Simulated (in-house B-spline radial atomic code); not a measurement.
Successive ionisation energies of californium; each step leads to the configuration of the next row (after the last: [Kr] 4d10 4f14 5s2). NIST's values go from ground level to ground level; the uncertainty of those that are theory runs from under 0.1 % in few-electron ions to several per cent in heavy many-electron ones. Computed with a radial B-spline atomic code at the basis-set limit: non-relativistic Hartree-Fock, average of the configuration, point nuclei.

This level leaves out relativity, spin-orbit splitting included, which matters for heavy ions.

```json
{"ion": "Cf31+", "configuration": "[Kr] 4d10 4f14 5s2 5p5", "ionisation energy (eV)": "1023.4", "tabulated value (eV)": "1050", "tabulated kind": "tabulated theory", "computed minus tabulated (eV)": "-26.6", "highest orbital": "5p", "largest mean radius (bohr)": "0.63727"}
{"ion": "Cf32+", "configuration": "[Kr] 4d10 4f14 5s2 5p4", "ionisation energy (eV)": "1059.2", "tabulated value (eV)": "1090", "tabulated kind": "tabulated theory", "computed minus tabulated (eV)": "-30.8", "highest orbital": "5p", "largest mean radius (bohr)": "0.63355"}
{"ion": "Cf33+", "configuration": "[Kr] 4d10 4f14 5s2 5p3", "ionisation energy (eV)": "1095.2", "tabulated value (eV)": "1120", "tabulated kind": "tabulated theory", "computed minus tabulated (eV)": "-24.8", "highest orbital": "5p", "largest mean radius (bohr)": "0.6299"}
{"ion": "Cf34+", "configuration": "[Kr] 4d10 4f14 5s2 5p2", "ionisation energy (eV)": "1131.6", "tabulated value (eV)": "1250", "tabulated kind": "tabulated theory", "computed minus tabulated (eV)": "-118.4", "highest orbital": "5p", "largest mean radius (bohr)": "0.62631"}
{"ion": "Cf35+", "configuration": "[Kr] 4d10 4f14 5s2 5p1", "ionisation energy (eV)": "1168.3", "tabulated value (eV)": "1300", "tabulated kind": "tabulated theory", "computed minus tabulated (eV)": "-131.7", "highest orbital": "5p", "largest mean radius (bohr)": "0.62277"}
```

Timing: 6 timed runs behind this took 0.06 to 0.11 s of wall time each (median 0.09 s), on one thread (processor not recorded).
